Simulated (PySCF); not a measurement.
Run record: excited-state job, `C#C[C@@H]1CC[C@@H]2C[C@@H]21`.

Computed with TDDFT B3LYP/def2-SVPD, vertical, gas phase, core orbitals frozen in the response (PySCF 2.14.0, density-fitted response routines). Geometry: GFN2-xTB. The input is one job of a driver script: a line of settings, then coordinates in Å.

Input:
```
{"job": {"kind": "uv", "xc": "B3LYP", "basis": "def2-SVPD", "nstates": 8, "ntriplets": 3}, "charge": 0, "multiplicity": 1}
C      3.159440    -0.246992    -0.134205
C      2.011784    -0.509616     0.080513
C      0.610964    -0.785685     0.327575
C     -0.203906    -0.874524    -0.980951
C     -1.616768    -0.394536    -0.625195
C     -1.425291     0.556229     0.536917
C     -0.353896     1.596065     0.397355
C     -0.068417     0.316932     1.126349
H      4.169470    -0.031994    -0.318196
H      0.530082    -1.726289     0.886256
H     -0.203455    -1.886499    -1.384201
H      0.243105    -0.220805    -1.730529
H     -2.106327     0.080401    -1.476744
H     -2.238143    -1.233774    -0.304064
H     -2.287143     0.768796     1.153668
H      0.101223     1.762124    -0.566112
H     -0.448650     2.494219     0.989410
H      0.117167     0.342266     2.190504
```

**Question.** What does the run print?

**Answer.** 
```
coarse grid: 14888 points
cycle   1  E = -310.4327621464  dE =  1.160e+00  |g| = 4.668e-01  |ddm| = 1.392e+01
cycle   2  E = -310.4186442873  dE =  1.412e-02  |g| = 5.308e-01  |ddm| = 3.376e+00
cycle   3  E = -310.4944440456  dE = -7.580e-02  |g| = 6.862e-02  |ddm| = 1.518e+00
cycle   4  E = -310.4953225659  dE = -8.785e-04  |g| = 3.084e-02  |ddm| = 3.727e-01
cycle   5  E = -310.4954921714  dE = -1.696e-04  |g| = 1.801e-02  |ddm| = 9.065e-02
cycle   6  E = -310.4955710166  dE = -7.885e-05  |g| = 4.502e-03  |ddm| = 3.524e-02
cycle   7  E = -310.4955761521  dE = -5.135e-06  |g| = 6.776e-04  |ddm| = 1.192e-02
final grid: 143384 points
cycle   8  E = -310.5631394812  dE = -8.121e-05  |g| = 5.426e-03  |ddm| = 3.149e-01
cycle   9  E = -310.5631340165  dE =  5.465e-06  |g| = 7.186e-03  |ddm| = 3.007e-02
cycle  10  E = -310.5631471357  dE = -1.312e-05  |g| = 1.238e-03  |ddm| = 1.849e-02
cycle  11  E = -310.5631474420  dE = -3.063e-07  |g| = 5.713e-04  |ddm| = 3.199e-03
cycle  12  E = -310.5631475209  dE = -7.885e-08  |g| = 1.250e-04  |ddm| = 1.420e-03
cycle  13  E = -310.5631475248  dE = -3.887e-09  |g| = 3.030e-05  |ddm| = 4.591e-04
cycle  14  E = -310.5631475250  dE = -2.262e-10  |g| = 7.317e-06  |ddm| = 1.078e-04
converged SCF energy = -310.5631475250

Static polarisability (au): isotropic 85.681, principal 72.139 79.328 105.577

Singlet excitations
state   eV       nm        f      main configurations
  1   6.6330    186.9   0.00198   H->L 0.28, H->L+2 0.23, H->L+1 0.16
  2   6.8123    182.0   0.00240   H-1->L+2 0.25, H->L+3 0.23, H-1->L+3 0.15
  3   6.8281    181.6   0.00474   H-1->L+3 0.45, H->L+3 0.10, H-1->L+1 0.10
  4   6.9876    177.4   0.00807   H->L 0.50, H->L+1 0.19
  5   7.1197    174.1   0.01523   H-1->L 0.73, H-1->L+1 0.08
  6   7.3435    168.8   0.02235   H->L+1 0.34, H->L+2 0.27, H-2->L 0.23
  7   7.4660    166.1   0.00161   H-2->L 0.51, H->L+1 0.10
  8   7.5610    164.0   0.04562   H->L+4 0.30, H-3->L 0.18, H-1->L+1 0.16

Triplet excitations (Tamm-Dancoff, eV): 5.5334 6.0024 6.0049
```

The SCF starts on a coarse grid where the log names one; the energy can jump when the final grid takes over, and dE then counts from the start density on the new grid. H and L stand for HOMO and LUMO; the number after each pair is its weight.

**Question.** Give the mean polarisability as a volume in Å³, and the ratio of the largest to the smallest principal value.

**Answer.** 85.681 au × 0.148185 = 12.70 Å³; 105.577/72.139 = 1.46.

**Question.** Which computed singlet has the largest oscillator strength, and what do all of them sum to?

**Answer.** State 8 at 7.56 eV (164 nm), f = 0.046; the 8 states sum to 0.102.

Main results: HOMO -7.24 eV, LUMO 0.44 eV; lowest singlet 6.63 eV; lowest triplet 5.53 eV (Tamm–Dancoff); mean polarisability 85.7 au.

**Question.** How long does this job take on one thread of an x86-64 server, no GPU (shared host)?

**Answer.** About 31 s.

One conformer stands for the species.
Labels such as C1 count atoms from 1, the log's own numbers from 0.

Time and hardware: the TDDFT B3LYP/def2-SVPD run behind this (18 atoms in its input) needed 31 s of wall time on one thread (processor not recorded).
